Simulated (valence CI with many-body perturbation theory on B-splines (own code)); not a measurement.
**Fm XCVI: calculated level list**

Calculated by valence CI with perturbative core correlation (CI+MBPT): three valence electrons over a frozen Dirac-Fock core [He], radial functions for each j: 11 s, 11 p, 10 d, 8 f, 5 g, 2 h, with the one-electron correlation potential Σ1 (screened to all orders), the two-electron term Σ2, the three-electron term Σ3, Breit, model QED; selected single and double excitations, second order for the rest, scaled by the run's own slope (own B-spline code, finite nucleus).

The last digits are not significant, and no measured levels were compared; by estimate large intervals hold to a few tenths of a per cent, small ones and those within an open d or f shell to about a per cent.

Levels 46 to 90 of 195, with energies above the lowest level, (2s^2 2p1/2) J=1/2. "Leading %" is the weight of the configuration and term that name the level; weights of strongly mixed levels are sums over their largest components and can fall short. In the jj column 3d3/2^4 stands for four electrons in 3d with j = 3/2.

| No. | Configuration | Term | J | E (× 10³ cm⁻¹) | Leading % | g | Second component | Leading jj |
| --- | --- | --- | --- | --- | --- | --- | --- | --- |
| 46 | 2s 2p 3s | 2P° | 1/2 | 235120 | 89 | 0.813 | 11 % 2s 2p 3s 4P° | 2s 2p3/2 3s (100 %) |
| 47 | 2s 2p 3p | 2D | 5/2 | 235160 | 44 | 1.264 | 38 % 2s 2p 3p 4D | 2s 2p3/2 3p1/2 (100 %) |
| 48 | 2s 2p 3p | 4P | 3/2 | 235190 | 45 | 1.583 | 27 % 2s 2p 3p 4S | 2s 2p3/2 3p1/2 (100 %) |
| 49 | 2s 2p 3s | 2P° | 3/2 | 235240 | 82 | 1.348 | 17 % 2s 2p 3s 4P° | 2s 2p3/2 3s (100 %) |
| 50 | 2s 2p 3p | 2P | 1/2 | 236280 | 45 | 1.255 | 22 % 2s 2p 3p 2S | 2s 2p3/2 3p1/2 (99 %) |
| 51 | 2s 2p 3p | 2D | 3/2 | 236280 | 60 | 0.941 | 19 % 2s 2p 3p 2P | 2s 2p3/2 3p1/2 (99 %) |
| 52 | 2p2 3s | 4P | 3/2 | 237760 | 88 | 1.621 | 9 % 2p2 3s 2P | 2p1/2 2p3/2 3s (100 %) |
| 53 | 2p2 3s | 2D | 5/2 | 237880 | 66 | 1.265 | 34 % 2p2 3s 4P | 2p1/2 2p3/2 3s (100 %) |
| 54 | 2p2 3s | 2P | 1/2 | 237890 | 66 | 1.265 | 33 % 2p2 3s 4P | 2p1/2 2p3/2 3s (99 %) |
| 55 | 2p2 3s | 2D | 3/2 | 237980 | 64 | 0.907 | 35 % 2p2 3s 2P | 2p1/2 2p3/2 3s (100 %) |
| 56 | 2p2 3p | 4P° | 1/2 | 238570 | 50 | 1.709 | 28 % 2p2 3p 4D° | 2p1/2 2p3/2 3p1/2 (100 %) |
| 57 | 2p2 3p | 4D° | 3/2 | 238600 | 53 | 1.088 | 24 % 2p2 3p 2D° | 2p1/2 2p3/2 3p1/2 (100 %) |
| 58 | 2p2 3p | 2F° | 5/2 | 238670 | 51 | 0.998 | 30 % 2p2 3p 2D° | 2p1/2 2p3/2 3p1/2 (100 %) |
| 59 | 2p2 3p | 2P° | 3/2 | 239420 | 44 | 1.264 | 23 % 2p2 3p 2D° | 2p1/2 2p3/2 3p1/2 (99 %) |
| 60 | 2s2 4s | 2S | 1/2 | 242550 | 98 | 1.978 |  | 2s^2 4s (98 %) |
| 61 | 2s2 4p | 2P° | 1/2 | 243010 | 98 | 0.643 |  | 2s^2 4p1/2 (98 %) |
| 62 | 2s 2p 4s | 4P° | 1/2 | 245000 | 79 | 2.217 | 20 % 2s 2p 4s 2P° | 2s 2p1/2 4s (100 %) |
| 63 | 2s 2p 4s | 4P° | 3/2 | 245310 | 57 | 1.484 | 43 % 2s 2p 4s 2P° | 2s 2p1/2 4s (100 %) |
| 64 | 2s 2p 4p | 4D | 1/2 | 245390 | 68 | 0.351 | 21 % 2s 2p 4p 2P | 2s 2p1/2 4p1/2 (100 %) |
| 65 | 2s 2p 4s | 2P° | 1/2 | 245420 | 89 | 0.750 | 11 % 2s 2p 4s 4P° | 2s 2p1/2 4s (100 %) |
| 66 | 2s 2p 4p | 4D | 3/2 | 245700 | 38 | 1.039 | 36 % 2s 2p 4p 2D | 2s 2p1/2 4p1/2 (100 %) |
| 67 | 2s 2p 4p | 4P | 1/2 | 245870 | 41 | 1.727 | 30 % 2s 2p 4p 2S | 2s 2p1/2 4p1/2 (100 %) |
| 68 | 2s2 4p | 2P° | 3/2 | 249150 | 98 | 1.317 |  | 2s^2 4p3/2 (98 %) |
| 69 | 2p2 4s | 4P | 1/2 | 249230 | 44 | 1.978 | 32 % 2p2 4s 2S | 2p1/2^2 4s (98 %) |
| 70 | 2s2 4d | 2D | 3/2 | 249400 | 98 | 0.783 |  | 2s^2 4d3/2 (98 %) |
| 71 | 2p2 4p | 2P° | 1/2 | 249590 | 48 | 0.642 | 37 % 2p2 4p 4D° | 2p1/2^2 4p1/2 (98 %) |
| 72 | 2s 2p 3p | 4D | 7/2 | 249730 | 100 | 1.372 |  | 2s 2p3/2 3p3/2 (100 %) |
| 73 | 2s 2p 3p | 2P | 3/2 | 249870 | 55 | 1.440 | 32 % 2s 2p 3p 4S | 2s 2p3/2 3p3/2 (100 %) |
| 74 | 2s 2p 3p | 4P | 5/2 | 250100 | 53 | 1.361 | 42 % 2s 2p 3p 2D | 2s 2p3/2 3p3/2 (100 %) |
| 75 | 2s 2p 3p | 2S | 1/2 | 250170 | 47 | 1.290 | 39 % 2s 2p 3p 2P | 2s 2p3/2 3p3/2 (100 %) |
| 76 | 2s 2p 3d | 4D° | 5/2 | 250560 | 43 | 1.183 | 23 % 2s 2p 3d 2D° | 2s 2p3/2 3d3/2 (100 %) |
| 77 | 2s 2p 3d | 2F° | 7/2 | 250630 | 49 | 1.151 | 42 % 2s 2p 3d 4F° | 2s 2p3/2 3d3/2 (99 %) |
| 78 | 2s 2p 3d | 4D° | 3/2 | 250650 | 43 | 1.275 | 39 % 2s 2p 3d 4P° | 2s 2p3/2 3d3/2 (100 %) |
| 79 | 2s 2p 3d | 4P° | 1/2 | 250740 | 81 | 2.052 | 16 % 2s 2p 3d 4D° | 2s 2p3/2 3d3/2 (100 %) |
| 80 | 2s2 4d | 2D | 5/2 | 250860 | 96 | 1.185 |  | 2s^2 4d5/2 (96 %) |
| 81 | 2s2 4f | 2F° | 5/2 | 250920 | 92 | 0.844 | 4 % 2s 2p 3d 2F° | 2s^2 4f5/2 (92 %) |
| 82 | 2s 2p 3p | 2D | 5/2 | 250950 | 69 | 1.237 | 17 % 2s 2p 3p 4D | 2s 2p3/2 3p3/2 (98 %) |
| 83 | 2s 2p 3p | 2P | 3/2 | 251190 | 56 | 1.207 | 29 % 2s 2p 3p 2D | 2s 2p3/2 3p3/2 (100 %) |
| 84 | 2s 2p 3p | 2S | 1/2 | 251250 | 58 | 1.698 | 20 % 2s 2p 3p 2P | 2s 2p3/2 3p3/2 (100 %) |
| 85 | 2s 2p 4p | 4P | 3/2 | 251590 | 30 | 1.362 | 27 % 2s 2p 4p 4D | 2s 2p1/2 4p3/2 (100 %) |
| 86 | 2s2 4f | 2F° | 7/2 | 251650 | 98 | 1.128 |  | 2s^2 4f7/2 (98 %) |
| 87 | 2s 2p 3d | 2D° | 3/2 | 251700 | 61 | 0.876 | 13 % 2s 2p 3d 4F° | 2s 2p3/2 3d3/2 (98 %) |
| 88 | 2s 2p 3d | 2F° | 5/2 | 251790 | 62 | 0.899 | 15 % 2s 2p 3d 4F° | 2s 2p3/2 3d3/2 (92 %) |
| 89 | 2s 2p 4d | 4F° | 3/2 | 251800 | 56 | 0.689 | 16 % 2s 2p 4d 2D° | 2s 2p1/2 4d3/2 (99 %) |
| 90 | 2s 2p 3d | 2P° | 1/2 | 251860 | 72 | 0.594 | 23 % 2s 2p 3d 4D° | 2s 2p3/2 3d3/2 (99 %) |

The run behind this took 73 s on one thread of Arm Neoverse V2. The host was shared with other jobs.
